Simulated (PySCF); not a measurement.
Gas-phase reaction: 2 SnHCl + NH₃ → 2 SnH₂ + 2 Cl + NH

Computed with PySCF (xtb for GFN2) and rigid-rotor harmonic-oscillator thermochemistry at 1 bar. † marks an energy on the PBE0/def2-TZVP geometry and frequencies; other levels use their own. MP2 and CCSD(T) freeze the core. Open shells (unrestricted): Cl (multiplicity 2, electronic degeneracy 6), NH (multiplicity 3); the rest are closed-shell singlets. GFN2 has no spin-polarisation term. Spin-orbit splitting is ignored; it lowers the true energy and changes the entropy of Cl. Sn: scalar-relativistic def2 core potential, no spin-orbit coupling. SnHCl, SnH₂: computed as isolated molecules; such fragments, hydroxides, amides, oligomers or adducts are transient or little studied in the gas. MP2 isn't extrapolated to the basis-set limit; its ΔH°(298 K) is 1013.0 kJ in def2-SVP and 1109.1 kJ in def2-TZVPP. CCSD(T) isn't extrapolated to the basis-set limit; its ΔH°(298 K) is 956.6 kJ in def2-SVP and 1031.3 kJ in def2-TZVPP. The harmonic model lacks anharmonicity and excited electronic states, which grow with temperature; levels with a mode under 35 cm⁻¹ are left out.

| level | ΔE electronic, kJ | ΔH°(298 K), kJ | ΔS°(298 K), J/K | ΔG°(800 K), kJ |
|---|---|---|---|---|
| CCSD(T)/def2-SVP† | 1000 | 957 | 236 | 763 |
| CCSD(T)/def2-TZVPP† | 1074 | 1031 | 236 | 837 |
| GFN2-xTB | 1296 | 1255 | 233 | 1065 |
| HF/def2-TZVP† | 787 | 744 | 236 | 550 |
| MP2/def2-TZVPP† | 1152 | 1109 | 236 | 915 |
| PBE/def2-SVP | 1137 | 1095 | 236 | 902 |
| PBE0/def2-TZVP | 1117 | 1074 | 236 | 880 |
| r2SCAN/def2-TZVP† | 1123 | 1080 | 236 | 886 |
| LDA/def2-TZVP† | 1303 | 1260 | 236 | 1066 |
| ωB97M-V/def2-TZVP† | 1123 | 1080 | 236 | 886 |
| ωB97X-V/def2-TZVP† | 1117 | 1074 | 236 | 880 |
ΔH° is lowest at HF/def2-TZVP† and highest at LDA/def2-TZVP†. No reference value is set beside these.
